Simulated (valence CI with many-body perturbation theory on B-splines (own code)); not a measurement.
Hyperfine factors and g values of At78+

Calculated by valence CI with perturbative core correlation (CI+MBPT): five valence electrons over a frozen Dirac-Fock core [He], a basis of 9 s, 9 p, 8 d, 6 f, 3 g, 1 h functions for each j, with the one-electron correlation potential Σ1 (screened to all orders), the two-electron term Σ2, the three-electron term Σ3, Breit, model QED; selected single and double excitations, second order for the rest (own B-spline code, finite nucleus).

The last digits are not significant, and no measured levels were compared; by estimate large intervals hold to a few tenths of a per cent, small ones and those within an open d or f shell to about a per cent. Among the levels kept, up to 1200 cm⁻¹ of a level comes from second order outside the variational space, and about a tenth of that is noise between levels of different J, which matters for small intervals.

A/g_I is the dipole constant over the nuclear g factor μ/I (μ in nuclear magnetons, uniformly magnetised nucleus), B/Q the quadrupole constant per barn. Both hold the static response of the core; the bare values leave it out. Large factors of s and p1/2 electrons are usually good to 5 to 10 %; those of open d and f shells near neutrality can be off by tens of per cent, and small factors of p3/2, d and f electrons come from cancelling terms and can be off by a factor of two or in sign, in half-filled shells by more. B is blank for J = 1/2, where it vanishes, and for nearly pure S terms. Energies count from the lowest level.

Levels are named by their leading jj configuration (3d3/2^4 stands for four electrons in 3d with j = 3/2), which in mixed levels can hold well under half, so a name can repeat and another be missing. Letters in brackets count levels of one name in rising energy.

```tsv
Level	E (Ry)	g	A/g_I (MHz)	A/g_I bare	B/Q (MHz/b)	B/Q bare
(2s^2 2p1/2^2 2p3/2) J=3/2	0.0	1.294	1300000	1330000	2610000	2620000
(2s^2 2p1/2 2p3/2^2) J=3/2	196.8	1.423	-1460000	-1420000	95200	95300
(2s^2 2p1/2 2p3/2^2) J=5/2	198.5	1.148	4090000	4100000	-6030	-6040
(2s^2 2p1/2 2p3/2^2) J=1/2	203.4	0.596	1.52e+07	1.51e+07		
(2s 2p1/2^2 2p3/2^2) J=5/2	228.8	1.424	1.00e+07	9950000	227000	227000
(2s 2p1/2^2 2p3/2^2) J=1/2	238.4	1.960	4.49e+07	4.45e+07		
(2s 2p1/2^2 2p3/2^2) J=3/2	238.5	1.157	-7440000	-7300000	-192000	-192000
(2s^2 2p3/2^3) J=3/2	400.8	1.278	1330000	1350000	-2720000	-2720000
(2s 2p1/2 2p3/2^3) J=3/2 [a]	428.2	1.580	1.01e+07	1.00e+07	-2080000	-2080000
(2s 2p1/2 2p3/2^3) J=5/2	431.4	1.270	1.28e+07	1.28e+07	-2890000	-2890000
(2s 2p1/2 2p3/2^3) J=1/2	437.7	1.322	-1.79e+07	-1.77e+07		
(2s 2p1/2 2p3/2^3) J=3/2 [b]	438.1	0.985	140000	211000	-928000	-929000
(2p1/2^2 2p3/2^3) J=3/2	473.4	1.286	1250000	1310000	-2650000	-2650000
(2s 2p3/2^4) J=1/2	636.3	1.889	4.52e+07	4.48e+07		
(2p1/2 2p3/2^4) J=1/2	673.0	0.596	1.53e+07	1.52e+07		
(2s^2 2p1/2^2 3s) J=1/2	852.4	1.979	1.29e+07	1.29e+07		
(2s^2 2p1/2^2 3p1/2) J=1/2	862.2	0.637	4550000	4540000		
(2s^2 2p1/2^2 3p3/2) J=3/2	921.4	1.314	388000	398000	811000	812000
(2s^2 2p1/2^2 3d3/2) J=3/2	929.2	0.777	225000	225000	146000	147000
(2s^2 2p1/2^2 3d5/2) J=5/2	944.4	1.182	79000	79000	147000	148000
(2s^2 2p1/2 2p3/2 3s) J=3/2 [a]	1051.0	1.642	2340000	2340000	1700000	1700000
(2s^2 2p1/2 2p3/2 3s) J=1/2	1051.9	1.283	-7210000	-7120000		
(2s^2 2p1/2 2p3/2 3s) J=5/2	1052.4	1.289	6450000	6440000	2580000	2590000
(2s^2 2p1/2 2p3/2 3s) J=3/2 [b]	1053.0	0.934	3730000	3760000	1490000	1490000
(2s^2 2p1/2 2p3/2 3p1/2) J=1/2	1060.6	1.723	-4410000	-4340000		
(2s^2 2p1/2 2p3/2 3p1/2) J=3/2 [a]	1061.0	1.111	2930000	2950000	527000	528000
(2s^2 2p1/2 2p3/2 3p1/2) J=5/2	1061.9	1.024	4770000	4770000	2570000	2570000
(2s^2 2p1/2 2p3/2 3p1/2) J=3/2 [b]	1066.0	1.287	2030000	2050000	2620000	2620000
(2s 2p1/2^2 2p3/2 3s) J=5/2	1079.5	1.567	1.24e+07	1.23e+07	2630000	2640000
(2s 2p1/2^2 2p3/2 3s) J=3/2 [a]	1082.1	1.399	1.38e+07	1.37e+07	1420000	1420000
(2s 2p1/2^2 2p3/2 3s) J=1/2	1088.1	0.821	-1.71e+07	-1.69e+07		
(2s 2p1/2^2 2p3/2 3s) J=3/2 [b]	1088.9	1.362	-3880000	-3790000	1890000	1890000
(2s 2p1/2^2 2p3/2 3p1/2) J=5/2	1090.0	1.303	1.07e+07	1.06e+07	2590000	2600000
(2s 2p1/2^2 2p3/2 3p1/2) J=3/2 [a]	1090.0	1.631	1.39e+07	1.38e+07	1820000	1820000
(2s 2p1/2^2 2p3/2 3p1/2) J=1/2	1097.8	1.258	-1.44e+07	-1.41e+07		
(2s 2p1/2^2 2p3/2 3p1/2) J=3/2 [b]	1097.9	0.953	-5000000	-4900000	1460000	1460000
(2s^2 2p1/2 2p3/2 3p3/2) J=5/2 [a]	1119.0	1.398	-1120000	-1100000	2810000	2810000
(2s^2 2p1/2 2p3/2 3p3/2) J=1/2 [a]	1119.4	1.546	-4000000	-3960000		
(2s^2 2p1/2 2p3/2 3p3/2) J=3/2 [a]	1119.8	1.099	5020000	5010000	-1650000	-1650000
(2s^2 2p1/2 2p3/2 3p3/2) J=7/2	1120.2	1.202	2920000	2930000	3420000	3420000
```

Cost: the run behind this took 2.8 min of wall time on one thread of Arm Neoverse V1. The host was shared, so the time is rough.
